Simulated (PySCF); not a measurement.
Isomers of C5H14N2Si.

All values: PBE0/pcSseg-1 (PySCF) at GFN2-xTB geometries, gas phase, one conformer each.

Question: Rank by the highest Hirshfeld charge on any atom, highest value first.
A. `[CH3:1][C:2]1([Si:3]([CH3:4])([NH2:5])[NH2:6])[CH2:7][CH2:8]1` with C1–C2–Si3–C4 -64°, C2–Si3–N5–H -51° and 174°, C2–Si3–N6–H 72° and -65°
B. `[CH3:1][CH2:2]/[C:3]([CH3:4])=[N:5]\[N:6]([CH3:7])[SiH3:8]` with C1–C2–C3–C4 84°, C3–N5–N6–C7 -172°
C. `[CH3:1][SiH:2]([CH3:3])[NH:4][NH:5][CH:6]1[CH2:7][CH2:8]1` with C1–Si2–N4–N5 168°, Si2–N4–N5–C6 64°, N4–N5–C6–C7 154°
D. `[CH3:1][N:2]1[CH2:3][CH2:4][C@@H:5]([SiH3:6])[N:7]1[CH3:8]` with C1–N2–C3–C4 135°, N2–C3–C4–C5 -27°, C3–C4–C5–Si6 -85°, C4–C5–N7–C8 92°
E. `[CH3:1][Si@H:2]([NH2:3])[N:4]1[CH2:5][CH2:6][CH2:7][CH2:8]1` with C1–Si2–N3–H -75° and 58°, C1–Si2–N4–C5 -51°, Si2–N4–C5–C6 -98°, N4–C5–C6–C7 -26°, C5–C6–C7–C8 2°, C6–C7–C8–N4 23°

Answer: A (+0.442 e), E (+0.413 e), C (+0.390 e), B (+0.342 e), D (+0.297 e).

Question: Rank by HOMO energy, lowest first.
A. `[CH3:1][NH:2][C@H:3]1[CH2:4][CH2:5][N:6]([SiH3:7])[CH2:8]1` with C1–N2–C3–C4 67°, N2–C3–C4–C5 136°, C3–C4–C5–N6 10°, C4–C5–N6–Si7 139°, C5–N6–C8–C3 40°
B. `[CH3:1][SiH:2]([CH3:3])[NH:4][NH:5][CH:6]1[CH2:7][CH2:8]1` with C1–Si2–N4–N5 168°, Si2–N4–N5–C6 64°, N4–N5–C6–C7 154°
C. `[CH2:1]=[CH:2][N:3]([NH:4][CH3:5])[SiH:6]([CH3:7])[CH3:8]` with C1–C2–N3–N4 2°, C2–N3–N4–C5 78°, C2–N3–Si6–C7 -135°
D. `[CH2:1]=[CH:2][N:3]([SiH3:4])[C@@H:5]([CH3:6])[CH2:7][NH2:8]` with C1–C2–N3–Si4 7°, C2–N3–C5–C6 -62°, N3–C5–C7–N8 66°, C5–C7–N8–H -58° and -177°
E. `[SiH3:1][NH:2][N:3]1[CH2:4][CH2:5][CH2:6][CH2:7][CH2:8]1` with Si1–N2–N3–C4 142°, N2–N3–C4–C5 -173°, N3–C4–C5–C6 -58°, C4–C5–C6–C7 56°, C5–C6–C7–C8 -56°
F. `[CH3:1][N:2]1[CH2:3][CH2:4][C@@H:5]([SiH3:6])[N:7]1[CH3:8]` with C1–N2–C3–C4 135°, N2–C3–C4–C5 -27°, C3–C4–C5–Si6 -85°, C4–C5–N7–C8 92°

Answer: E (-6.58 eV), B (-6.22 eV), A (-6.09 eV), D (-5.94 eV), C (-5.79 eV), F (-5.61 eV).

Question: Rank by the highest IAO charge on any atom, highest value first.
A. `[CH3:1][N:2]1[CH2:3][CH2:4][C@@H:5]([SiH3:6])[N:7]1[CH3:8]` with C1–N2–C3–C4 135°, N2–C3–C4–C5 -27°, C3–C4–C5–Si6 -85°, C4–C5–N7–C8 92°
B. `[CH3:1][CH2:2]/[C:3]([CH3:4])=[N:5]\[N:6]([CH3:7])[SiH3:8]` with C1–C2–C3–C4 84°, C3–N5–N6–C7 -172°
C. `[CH3:1][CH2:2][C@@:3]1([CH3:4])[CH2:5][NH:6][SiH2:7][NH:8]1` with C1–C2–C3–C4 -65°, C2–C3–C5–N6 153°, C3–C5–N6–Si7 -30°, C5–N6–Si7–N8 12°, N6–Si7–N8–C3 11°
D. `[CH2:1]=[CH:2][N:3]([NH:4][CH3:5])[SiH:6]([CH3:7])[CH3:8]` with C1–C2–N3–N4 2°, C2–N3–N4–C5 78°, C2–N3–Si6–C7 -135°
E. `[CH2:1]=[CH:2][N:3]([SiH3:4])[C@@H:5]([CH3:6])[CH2:7][NH2:8]` with C1–C2–N3–Si4 7°, C2–N3–C5–C6 -62°, N3–C5–C7–N8 66°, C5–C7–N8–H -58° and -177°
F. `[CH3:1][NH:2][C@H:3]1[CH2:4][CH2:5][N:6]([SiH3:7])[CH2:8]1` with C1–N2–C3–C4 67°, N2–C3–C4–C5 136°, C3–C4–C5–N6 10°, C4–C5–N6–Si7 139°, C5–N6–C8–C3 40°

Answer: D (+1.052 e), C (+1.006 e), F (+0.748 e), E (+0.729 e), B (+0.704 e), A (+0.588 e).

All values together:

```csv
SMILES,μ (D),HOMO (eV),LUMO (eV),lowest IAO charge (e),highest IAO charge (e),lowest Hirshfeld charge (e),highest Hirshfeld charge (e)
C=CN(NC)[SiH](C)C,0.77,-5.79,1.09,-0.735 (C),+1.052 (Si),-0.220 (C),+0.409 (Si)
C/C=N\N([SiH3])CCC,1.01,-6.12,0.34,-0.457 (C),+0.701 (Si),-0.121 (C),+0.343 (Si)
CC1([Si](C)(N)N)CC1,0.22,-6.93,1.02,-0.846 (N),+1.266 (Si),-0.323 (N),+0.442 (Si)
CN[C@H]1CCN([SiH3])C1,1.52,-6.09,0.75,-0.527 (N),+0.748 (Si),-0.179 (N),+0.341 (Si)
[SiH3]NN1CCCCC1,1.48,-6.58,0.82,-0.590 (N),+0.758 (Si),-0.199 (N),+0.336 (Si)
C[Si@H](N)N1CCCC1,0.64,-6.31,1.33,-0.848 (N),+1.134 (Si),-0.320 (N),+0.413 (Si)
C=CN([SiH3])[C@@H](C)CN,1.29,-5.94,0.74,-0.580 (N),+0.729 (Si),-0.243 (N),+0.352 (Si)
CN(N[SiH3])C1CCC1,1.38,-6.54,0.77,-0.589 (N),+0.758 (Si),-0.194 (N),+0.339 (Si)
CN1CC[C@@H]([SiH3])N1C,1.04,-5.61,0.85,-0.298 (C),+0.588 (Si),-0.086 (C/H),+0.297 (Si)
C[SiH](C)NNC1CC1,0.68,-6.22,1.22,-0.733 (C),+1.025 (Si),-0.220 (C),+0.390 (Si)
CC[C@@]1(C)CN[SiH2]N1,0.68,-6.42,0.76,-0.694 (N),+1.006 (Si),-0.254 (N),+0.392 (Si)
CC/C(C)=N\N(C)[SiH3],0.93,-5.93,0.51,-0.426 (C),+0.704 (Si),-0.128 (C),+0.342 (Si)
```

Conformers: `[CH2:1]=[CH:2][N:3]([NH:4][CH3:5])[SiH:6]([CH3:7])[CH3:8]` with C1–C2–N3–N4 2°, C2–N3–N4–C5 78°, C2–N3–Si6–C7 -135°; `[CH3:1]/[CH:2]=[N:3]\[N:4]([SiH3:5])[CH2:6][CH2:7][CH3:8]` with C2–N3–N4–Si5 -10°, N3–N4–C6–C7 -77°, N4–C6–C7–C8 -69°; `[CH3:1][C:2]1([Si:3]([CH3:4])([NH2:5])[NH2:6])[CH2:7][CH2:8]1` with C1–C2–Si3–C4 -64°, C2–Si3–N5–H -51° and 174°, C2–Si3–N6–H 72° and -65°; `[CH3:1][NH:2][C@H:3]1[CH2:4][CH2:5][N:6]([SiH3:7])[CH2:8]1` with C1–N2–C3–C4 67°, N2–C3–C4–C5 136°, C3–C4–C5–N6 10°, C4–C5–N6–Si7 139°, C5–N6–C8–C3 40°; `[SiH3:1][NH:2][N:3]1[CH2:4][CH2:5][CH2:6][CH2:7][CH2:8]1` with Si1–N2–N3–C4 142°, N2–N3–C4–C5 -173°, N3–C4–C5–C6 -58°, C4–C5–C6–C7 56°, C5–C6–C7–C8 -56°; `[CH3:1][Si@H:2]([NH2:3])[N:4]1[CH2:5][CH2:6][CH2:7][CH2:8]1` with C1–Si2–N3–H -75° and 58°, C1–Si2–N4–C5 -51°, Si2–N4–C5–C6 -98°, N4–C5–C6–C7 -26°, C5–C6–C7–C8 2°, C6–C7–C8–N4 23°; `[CH2:1]=[CH:2][N:3]([SiH3:4])[C@@H:5]([CH3:6])[CH2:7][NH2:8]` with C1–C2–N3–Si4 7°, C2–N3–C5–C6 -62°, N3–C5–C7–N8 66°, C5–C7–N8–H -58° and -177°; `[CH3:1][N:2]([NH:3][SiH3:4])[CH:5]1[CH2:6][CH2:7][CH2:8]1` with C1–N2–N3–Si4 -94°, C1–N2–C5–C6 175°, N2–C5–C6–C7 -129°, C5–C6–C7–C8 12°, C6–C7–C8–C5 -12°, N2–C5–C8–C7 129°; `[CH3:1][N:2]1[CH2:3][CH2:4][C@@H:5]([SiH3:6])[N:7]1[CH3:8]` with C1–N2–C3–C4 135°, N2–C3–C4–C5 -27°, C3–C4–C5–Si6 -85°, C4–C5–N7–C8 92°; `[CH3:1][SiH:2]([CH3:3])[NH:4][NH:5][CH:6]1[CH2:7][CH2:8]1` with C1–Si2–N4–N5 168°, Si2–N4–N5–C6 64°, N4–N5–C6–C7 154°; `[CH3:1][CH2:2][C@@:3]1([CH3:4])[CH2:5][NH:6][SiH2:7][NH:8]1` with C1–C2–C3–C4 -65°, C2–C3–C5–N6 153°, C3–C5–N6–Si7 -30°, C5–N6–Si7–N8 12°, N6–Si7–N8–C3 11°; `[CH3:1][CH2:2]/[C:3]([CH3:4])=[N:5]\[N:6]([CH3:7])[SiH3:8]` with C1–C2–C3–C4 84°, C3–N5–N6–C7 -172°.

Run times: 12 timed runs behind this (PBE0/pcSseg-1 NMR shielding; inputs of 22 atoms) needed 34 s to 2.2 min of wall time each (median 75 s), on one thread of various Arm Neoverse processors (where recorded). Some hosts were shared with other jobs.
